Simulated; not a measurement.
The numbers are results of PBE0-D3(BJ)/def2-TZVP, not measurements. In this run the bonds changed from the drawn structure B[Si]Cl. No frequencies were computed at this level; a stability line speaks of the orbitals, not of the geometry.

Input:
```yaml
crystal:
  periodic: [false, false, false]
  atoms:
    - { symbol: B, position_ang: [-0.821365, 0.048194, 0.152378] }
    - { symbol: Si, position_ang: [0.907488, 0.078633, -0.533104] }
    - { symbol: Cl, position_ang: [2.788726, -0.398599, 0.136063] }
    - { symbol: H, position_ang: [-1.321157, 1.068108, 0.458395] }
    - { symbol: H, position_ang: [-1.553692, -0.796336, -0.213733] }
basis:
  gaussian: { orbitals: def2-tzvp }
hamiltonian:
  xc: pbe0
  dispersion: d3bj
relax:
  max_steps: 150
```

Output:

```
Functional definition: PBE0
793 factors; their error is unknown
mean field evaluation 1: about -21092.0179 eV, gradient 4.4e1 eV
mean field evaluation 2: about -21062.4671 eV, gradient 8.9e1 eV
mean field evaluation 4: about -21099.5412 eV, gradient 5.5e0 eV
mean field evaluation 8: about -21099.6372 eV, gradient 4.0e-2 eV
mean field evaluation 16: about -21099.7038 eV, gradient 2.6e-5 eV
mean field -21099.70377897 eV, -775.3998119844 hartree, gradient 4.5e-6 eV, S^2 0.000000; 0 other end points of the search recorded, 0 dependent functions left out
reference -21099.70380796 eV, -775.3998130498 hartree; 19, 19 occupied and 98, 98 virtual orbitals, 793 factors
relax step   1: F+E_penalty+E_count = -21099.79503276 eV  Δ(F+E_penalty+E_count) = +0.000e0 eV  max|allowed force component| = 9.752e-1 eV/Å  Δτ_max = 0.0000 Å  (29 SCF iters, accepted)
these checks for a lower state are left out or cut short: starts, cluster_reference, orbital_swaps, neighbouring_geometries, increment
793 factors; their error is unknown
mean field -21099.86611607 eV, -775.4057777627 hartree, gradient 2.0e-5 eV, S^2 0.000000; 0 other end points of the search recorded, 0 dependent functions left out
reference -21099.86614529 eV, -775.4057788366 hartree; 19, 19 occupied and 98, 98 virtual orbitals, 793 factors
relax step   2: F+E_penalty+E_count = -21099.95944018 eV  Δ(F+E_penalty+E_count) = -1.644e-1 eV  max|allowed force component| = 6.361e-1 eV/Å  Δτ_max = 0.1643 Å  (35 SCF iters, accepted)
these checks for a lower state are left out or cut short: starts, cluster_reference, orbital_swaps, neighbouring_geometries, increment
793 factors; their error is unknown
mean field evaluation 32: about -21099.9683 eV, gradient 1.5e-5 eV
mean field -21099.96825951 eV, -775.4095314648 hartree, gradient 2.4e-5 eV, S^2 0.000000; 0 other end points of the search recorded, 0 dependent functions left out
reference -21099.96828886 eV, -775.4095325434 hartree; 19, 19 occupied and 98, 98 virtual orbitals, 793 factors
relax step   3: F+E_penalty+E_count = -21100.06158747 eV  Δ(F+E_penalty+E_count) = -1.021e-1 eV  max|allowed force component| = 3.831e-1 eV/Å  Δτ_max = 0.1133 Å  (31 SCF iters, accepted)
these checks for a lower state are left out or cut short: starts, cluster_reference, orbital_swaps, neighbouring_geometries, increment
793 factors; their error is unknown
mean field -21100.04504228 eV, -775.4123531796 hartree, gradient 1.8e-5 eV, S^2 0.000000; 0 other end points of the search recorded, 0 dependent functions left out
reference -21100.04507136 eV, -775.4123542483 hartree; 19, 19 occupied and 98, 98 virtual orbitals, 793 factors
relax step   4: F+E_penalty+E_count = -21100.13956615 eV  Δ(F+E_penalty+E_count) = -7.798e-2 eV  max|allowed force component| = 8.332e-1 eV/Å  Δτ_max = 0.1940 Å  (34 SCF iters, accepted)
these checks for a lower state are left out or cut short: starts, cluster_reference, orbital_swaps, neighbouring_geometries, increment
793 factors; their error is unknown
mean field -21100.11068283 eV, -775.4147654254 hartree, gradient 2.7e-5 eV, S^2 0.000000; 0 other end points of the search recorded, 0 dependent functions left out
reference -21100.11071150 eV, -775.4147664790 hartree; 19, 19 occupied and 98, 98 virtual orbitals, 793 factors
relax step   5: F+E_penalty+E_count = -21100.20709786 eV  Δ(F+E_penalty+E_count) = -6.753e-2 eV  max|allowed force component| = 5.754e-1 eV/Å  Δτ_max = 0.1658 Å  (34 SCF iters, accepted)
these checks for a lower state are left out or cut short: starts, cluster_reference, orbital_swaps, neighbouring_geometries, increment
793 factors; their error is unknown
mean field -21100.16197934 eV, -775.4166505374 hartree, gradient 2.6e-5 eV, S^2 0.000000; 0 other end points of the search recorded, 0 dependent functions left out
reference -21100.16200761 eV, -775.4166515761 hartree; 19, 19 occupied and 98, 98 virtual orbitals, 793 factors
relax step   6: F+E_penalty+E_count = -21100.26078726 eV  Δ(F+E_penalty+E_count) = -5.369e-2 eV  max|allowed force component| = 3.525e-1 eV/Å  Δτ_max = 0.1952 Å  (34 SCF iters, accepted)
these checks for a lower state are left out or cut short: starts, cluster_reference, orbital_swaps, neighbouring_geometries, increment
793 factors; their error is unknown
mean field evaluation 64: about -21100.2084 eV, gradient 9.3e-6 eV
mean field -21100.20841816 eV, -775.4183571324 hartree, gradient 9.3e-6 eV, S^2 0.000000; 0 other end points of the search recorded, 0 dependent functions left out
reference -21100.20844571 eV, -775.4183581450 hartree; 19, 19 occupied and 98, 98 virtual orbitals, 793 factors
relax step   7: F+E_penalty+E_count = -21100.30937770 eV  Δ(F+E_penalty+E_count) = -4.859e-2 eV  max|allowed force component| = 2.202e-1 eV/Å  Δτ_max = 0.1950 Å  (35 SCF iters, accepted)
these checks for a lower state are left out or cut short: starts, cluster_reference, orbital_swaps, neighbouring_geometries, increment
793 factors; their error is unknown
mean field -21100.26492786 eV, -775.4204338255 hartree, gradient 6.2e-6 eV, S^2 0.000000; 0 other end points of the search recorded, 0 dependent functions left out
reference -21100.26495516 eV, -775.4204348288 hartree; 19, 19 occupied and 98, 98 virtual orbitals, 793 factors
relax step   8: F+E_penalty+E_count = -21100.36798028 eV  Δ(F+E_penalty+E_count) = -5.860e-2 eV  max|allowed force component| = 2.646e-1 eV/Å  Δτ_max = 0.1953 Å  (32 SCF iters, accepted)
these checks for a lower state are left out or cut short: starts, cluster_reference, orbital_swaps, neighbouring_geometries, increment
793 factors; their error is unknown
mean field -21100.31414551 eV, -775.4222425407 hartree, gradient 2.4e-5 eV, S^2 0.000000; 0 other end points of the search recorded, 0 dependent functions left out
reference -21100.31417245 eV, -775.4222435309 hartree; 19, 19 occupied and 98, 98 virtual orbitals, 793 factors
relax step   9: F+E_penalty+E_count = -21100.41845664 eV  Δ(F+E_penalty+E_count) = -5.048e-2 eV  max|allowed force component| = 3.210e-1 eV/Å  Δτ_max = 0.1947 Å  (36 SCF iters, accepted)
these checks for a lower state are left out or cut short: starts, cluster_reference, orbital_swaps, neighbouring_geometries, increment
793 factors; their error is unknown
mean field -21100.28012738 eV, -775.4209923976 hartree, gradient 9.3e-6 eV, S^2 0.000000; 0 other end points of the search recorded, 0 dependent functions left out
reference -21100.28015429 eV, -775.4209933864 hartree; 19, 19 occupied and 98, 98 virtual orbitals, 793 factors
relax step  10: F+E_penalty+E_count = -21100.38380417 eV  Δ(F+E_penalty+E_count) = +3.465e-2 eV  max|allowed force component| = 7.119e-1 eV/Å  Δτ_max = 0.1126 Å  (31 SCF iters, rejected (line search))
these checks for a lower state are left out or cut short: starts, cluster_reference, orbital_swaps, neighbouring_geometries, increment
793 factors; their error is unknown
mean field -21100.32501660 eV, -775.4226420460 hartree, gradient 2.6e-5 eV, S^2 0.000000; 0 other end points of the search recorded, 0 dependent functions left out
reference -21100.32504339 eV, -775.4226430305 hartree; 19, 19 occupied and 98, 98 virtual orbitals, 793 factors
relax step  11: F+E_penalty+E_count = -21100.42884128 eV  Δ(F+E_penalty+E_count) = -1.038e-2 eV  max|allowed force component| = 2.130e-2 eV/Å  Δτ_max = 0.0555 Å  (29 SCF iters, accepted)
these checks for a lower state are left out or cut short: starts, cluster_reference, orbital_swaps, neighbouring_geometries, increment
793 factors; their error is unknown
mean field evaluation 96: about -21100.2564 eV, gradient 5.2e-4 eV
mean field -21100.32505795 eV, -775.4226435658 hartree, gradient 2.5e-5 eV, S^2 0.000000; 0 other end points of the search recorded, 0 dependent functions left out
reference -21100.32508476 eV, -775.4226445508 hartree; 19, 19 occupied and 98, 98 virtual orbitals, 793 factors
relax step  12: F+E_penalty+E_count = -21100.42892259 eV  Δ(F+E_penalty+E_count) = -8.131e-5 eV  max|allowed force component| = 6.934e-3 eV/Å  Δτ_max = 0.0069 Å  (31 SCF iters, accepted)
793 factors; their error is unknown
mean field -21100.32505795 eV, -775.4226435658 hartree, gradient 2.8e-5 eV, S^2 0.000000; 1 other end points of the search recorded, 0 dependent functions left out
reference -21100.32508476 eV, -775.4226445508 hartree; 19, 19 occupied and 98, 98 virtual orbitals, 793 factors
Total energy: -21100.42894940 eV, -775.4264615059 hartree
Atom 0 at    -0.501813     0.062535     0.000783 Å, force    -0.006836     0.001354    -0.001218 eV/Å
Atom 1 at     0.910464     0.368223    -1.337107 Å, force    -0.002798     0.002003    -0.004628 eV/Å
Atom 2 at     1.521559    -0.404577     0.593616 Å, force    -0.003430    -0.001866     0.006351 eV/Å
Atom 3 at    -0.843733     0.956263     0.720923 Å, force     0.006130    -0.003900    -0.001388 eV/Å
Atom 4 at    -1.086477    -0.982444     0.021783 Å, force     0.006934     0.002408     0.000883 eV/Å
Dipole moment:     0.061547     0.070421    -0.216640 e Å
```

Cost: very roughly 30 core-seconds.
